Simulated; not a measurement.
Pa+, 90 electrons, occupied as [Rn] 5f2 7s2. Calculated with a radial shooting solver on a logarithmic mesh with Libxc functionals: Dirac Kohn-Sham, Slater X-alpha with alpha = 0.667, spin-unpolarised, spherical densities, point nucleus; open shells are shared between the two j in proportion to 2j + 1. Some entries of the table are withheld. Estimate them.

orbital,occ.,eigenvalue (eV),r(max) (bohr),<r> (bohr)
1s1/2,2,-112714.7,0.008278,0.01387
2s1/2,2,-20967.73,0.04936,0.05747
2p1/2,2,-20212.26,0.03532,0.04661
2p3/2,4,-16588.49,0.04414,0.05671
3s1/2,2,-5275.473,0.1393,0.1496
3p1/2,2,-4932.408,0.1290,0.1407
3p3/2,4,-4100.028,0.1466,0.1589
3d3/2,4,-3554.352,0.1127,0.1370
3d5/2,6,-3384.465,0.1174,0.1424
4s1/2,2,-1336.880,0.3102,0.3258
4p1/2,2,-1183.077,0.3062,0.3244
4p3/2,4,-967.0646,0.3406,0.3609
4d3/2,4,-721.3744,(1),0.3581
4d5/2,6,-681.5476,(2),0.3691
4f5/2,6,-358.6246,0.2884,0.3598
4f7/2,8,-348.3586,0.2928,0.3653
5s1/2,2,-298.9740,0.6468,0.6823
5p1/2,2,-239.7814,0.6666,0.7113
5p3/2,4,-189.2068,0.7391,0.7913
5d3/2,4,-102.8250,0.8031,0.8922
5d5/2,6,-95.3902,0.8273,0.9210
6s1/2,2,-51.5626,1.384,1.510
6p1/2,2,-34.5993,1.514,1.691
6p3/2,4,-26.2988,1.709,1.926
7s1/2,2,-8.9953,3.382,3.799
5f5/2,0.857143,-8.5824,1.106,(3)
5f7/2,1.14286,-7.8714,1.129,(4)

Answer. 
(1) 4d3/2 r(max) (bohr): 0.3285
(2) 4d5/2 r(max) (bohr): 0.3384
(3) 5f5/2 <r> (bohr): 1.552
(4) 5f7/2 <r> (bohr): 1.603

Cost: the calculation behind this took 0.23 s of wall time on one thread (processor not recorded).
